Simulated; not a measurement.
Relaxations of different proposals for one formula. [H5O4Si]+, drawn as O[Si](O)(O)[OH2+]. Multiplicity 1 throughout.

Start A:

```xyz
10

O      0.8279     1.5657     0.0000
Si    -0.2363     0.3079     0.0000
O     -1.3004    -0.9499     0.0000
O     -1.4941     1.3721     0.0000
O      1.0215    -0.7562     0.0000
H      1.7694     1.3958     0.0000
H     -0.9780    -1.8471     0.0000
H     -2.3931     1.0490     0.0000
H      0.8495    -1.7090     0.0000
H      1.9337    -0.4284     0.0000
```
Charge +1, spin multiplicity 1.

Calculation: PBE0/def2-TZVP, restricted.

|  | start | first stationary point | final structure | point group; torsions O1-Si2-O5-H9, O5-Si2-O3-H7 (°) | ΔE (kcal/mol) |
|---|---|---|---|---|---|
| A | flat 2D drawing taken as the geometry | minimum of the loosely bound pieces | complex of H3O3Si + H2O (closest contact O···H 1.4 Å, total charge +1), O.O[Si](O)=[OH+] | Cs | 26.5 |
| B | torsions set: O1-Si2-O5-H9 = 0 deg, O5-Si2-O3-H7 = -60 deg | minimum | same bonds | C1; 22, -88 | 0.0 |
| C | torsions set: O1-Si2-O5-H9 = 120 deg, O5-Si2-O3-H7 = 0 deg | minimum | same bonds | C1; 97, 88 | 0.0 |
| D | torsions set: O1-Si2-O5-H9 = -60 deg, O5-Si2-O3-H7 = 90 deg | minimum | same bonds | C1; -51, 88 | 0.0 |
| E | reference geometry (rough xTB geometry) | minimum | same bonds | C1; 67, 145 | 0.0 |
| F | torsions set: O1-Si2-O5-H9 = 120 deg, O5-Si2-O3-H7 = -60 deg | minimum | same bonds | C1; 67, 145 | 0.0 |
| G | torsions set: O1-Si2-O5-H9 = -60 deg, O5-Si2-O3-H7 = -60 deg | minimum | same bonds | C1; -144, 145 | 0.0 |

ΔE is the electronic energy of the final structure above the lowest one found. Bonds are judged by distance (1.2 times the sum of covalent radii, 1.32 for bridging hydrogen, 1.5 where pieces are held stiffly; atoms across a flat four-ring of two O, N, S or halogen bridges, and doubly bridged s-block atoms, are not joined). A few starts can't show that the lowest structure is among them.
A: The run left the plane of its flat start without a push: numerical noise or an electronic solution of lower symmetry broke it.
A: Which piece holds the charge is not read from the run.
A: Distances between the pieces and their soft modes are only loosely converged.
